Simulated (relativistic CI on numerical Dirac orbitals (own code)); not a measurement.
Ts⁷⁸⁺: q coefficients and field-shift factors

Method of calculation: Dirac-Coulomb-Breit CI, KLI orbitals optimised for each configuration, derivatives by finite differences, unscaled Slater integrals, QED left out (own radial code, finite nucleus).

Configuration list (outside the closed core [Ar] 3d10): 4s2 4p6 4d3, 4s2 4p6 4d2 4f, 4s2 4p6 4d 4f2, 4s2 4p5 4d4, 4s 4p6 4d4, 4s2 4p6 4d 4f 5s, 4s2 4p6 4d2 5s, 4p6 4d5. Levels of other configurations are missing.

With x = (α/α₀)² − 1 an excitation energy changes as ω = ω₀ + qx; K = 2q/ω₀ is the relative enhancement. Terms are leading LS components, so labels can repeat. The field-shift factor is F = δν/δ⟨r²⟩ for the transition from the lowest level.

Lowest level 4s2 4p6 4d3 2D_3/2.

| Level | ω₀ (cm⁻¹) | q (cm⁻¹) | K | F (GHz/fm²) |
| --- | --- | --- | --- | --- |
| 4s2 4p6 4d3 4F_5/2 | 1545423 | 1.688e+06 | 2.18 | 715 |
| 4s2 4p6 4d3 4P_3/2 | 1577076 | 1.688e+06 | 2.14 | 714 |
| 4s2 4p6 4d3 2H_9/2 | 1608774 | 1.679e+06 | 2.09 | 724 |
| 4s2 4p6 4d3 4P_1/2 | 1611904 | 1.688e+06 | 2.09 | 712 |
| 4s2 4p6 4d3 2G_7/2 | 1613870 | 1.685e+06 | 2.09 | 718 |
| 4s2 4p6 4d3 2D_5/2 | 1765806 | 1.699e+06 | 1.92 | 726 |
| 4s2 4p5 4d4 2P°_3/2 | 2739140 | 301800 | 0.22 | 858 |
| 4s2 4p6 4d3 4F_7/2 | 3142411 | 3.377e+06 | 2.15 | 1430 |
| 4s2 4p6 4d3 4F_9/2 | 3177968 | 3.375e+06 | 2.12 | 1440 |
| 4s2 4p6 4d3 4P_3/2 | 3201405 | 3.383e+06 | 2.11 | 1430 |
| 4s2 4p6 4d3 4P_5/2 | 3221127 | 3.38e+06 | 2.1 | 1420 |
| 4s2 4p6 4d3 2P_1/2 | 3221227 | 3.382e+06 | 2.1 | 1430 |
| 4s2 4p6 4d3 2H_11/2 | 3235932 | 3.37e+06 | 2.08 | 1450 |

At this charge energies of transitions that change n are usually good to better than 1 %, and those within a shell (Δn = 0) to a few per cent.
